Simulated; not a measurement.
The numbers below are computed, except where a source is named.
All-electron atom: the polonium ion Po78+ in [He] 2s2 2p1 7f1 (not the ground configuration). Code: a radial shooting solver on a logarithmic mesh with Libxc functionals. Model: Dirac Kohn-Sham, PBE, spin-unpolarised, spherical densities, finite nucleus; open shells fill j = l - 1/2 first; Fermi nuclear charge, rms radius 5.5628 fm.

Radial electron density D(r) = 4 pi r^2 rho(r):

r (bohr),D(r) (e/bohr)
0.002582,47.49
0.003362,63.12
0.004378,80.54
0.005701,97.48
0.007423,110.1
0.009744,113.8
0.01269,104.8
0.01652,84.89
0.02151,62.12
0.02801,47.87
0.03677,47.12
0.04788,50.63
0.06234,43.85
0.08118,25.74
0.1066,8.959
0.1387,2.062
0.1807,0.2945
0.2352,0.1325
0.3063,0.7244
0.4021,0.003001
0.5236,1.032
0.6817,0.005100
0.8877,1.940
1.156,0.8990
1.517,0.02723

D(r) has 5 maxima, at r = 0.00921, 0.0479, 0.301, 0.536, 0.939 bohr, and minima at 0.0324, 0.212, 0.405, 0.687 bohr, inside which lie 2.33, 5.05, 5.12, 5.27 electrons.

Cost: the calculation behind this took 0.03 s of wall time on one thread (processor not recorded).
